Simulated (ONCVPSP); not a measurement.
**Scattering properties, ONCV potential for Nb**

Nb (Z = 41), optimised norm-conserving Vanderbilt (ONCV), made with ONCVPSP 4.0.1 (PBEsol, non-relativistic). Core [Ar] 3d10, reference 4s2 4p6 4d3 5s2. Waves: 4s+5s: rc 2.00 bohr, ncon 4, nbas 8, qcut 7.5 1/bohr, 2 projectors; 4p: rc 1.45 bohr, ncon 4, nbas 9, qcut 6.4 1/bohr, 2 projectors, debl 2.7 Ha; 4d: rc 2.30 bohr, ncon 4, nbas 8, qcut 5.7 1/bohr, 2 projectors, debl 3.1 Ha. Local part: polynomial inside 1.05 bohr (lpopt 5, dvloc0 3 Ha). Core correction: none.

The phase is arctan(r·R′/R) of the radial function R(r), unwrapped; energies in Ha, scanned from -4 to 5 Ha. A pole is an energy at which the radial function vanishes at the test radius. The pseudo phase is shifted by a multiple of π to meet the all-electron one at the reference energy, and phase errors are pseudo minus all-electron; the curves can meet again beyond the range given. Levels narrower than the energy grid can be missing from the lists of poles.

```tsv
channel	radius (bohr)	reference energy (Ha)	poles, all-electron	poles, pseudo	unbroken range about the reference energy with phases within 0.05 rad	phase error 1 Ha above the reference energy (rad)
s	2.03	-0.17	-1.90, 4.07	-1.90, 3.76	below 4.1	-0.002
p	1.47	-1.34	0.71	0.71	the whole range	-0.000
d	2.33	-0.19	0.28, 4.24	0.28, 4.26	the whole range	+0.002
```

Note: no bound ghost flagged; GHOST(+) flagged for s at 116.4 eV.

Phases in the d channel:

```csv
E (Ha),all-electron,pseudo
-3.98,1.387,1.387
-3.74,1.380,1.380
-3.50,1.372,1.372
-3.26,1.362,1.363
-3.02,1.352,1.352
-2.78,1.339,1.339
-2.54,1.324,1.324
-2.30,1.306,1.306
-2.06,1.284,1.284
-1.82,1.255,1.256
-1.58,1.216,1.217
-1.34,1.160,1.160
-1.10,1.069,1.070
-0.86,0.896,0.897
-0.62,0.466,0.468
-0.38,-0.538,-0.537
-0.14,-1.208,-1.208
0.10,-1.465,-1.464
0.34,-1.602,-1.601
0.58,-1.705,-1.703
0.82,-1.806,-1.804
1.06,-1.936,-1.932
1.30,-2.148,-2.141
1.54,-2.590,-2.575
1.78,-3.397,-3.380
2.02,-4.003,-3.997
2.26,-4.277,-4.275
2.50,-4.417,-4.416
2.74,-4.501,-4.501
2.98,-4.558,-4.558
3.22,-4.600,-4.600
3.46,-4.633,-4.633
3.70,-4.661,-4.660
3.94,-4.685,-4.684
4.18,-4.707,-4.705
4.42,-4.728,-4.725
4.66,-4.750,-4.745
4.90,-4.772,-4.765
```

The ONCVPSP run behind this took 3.8 s on one thread (processor not recorded).
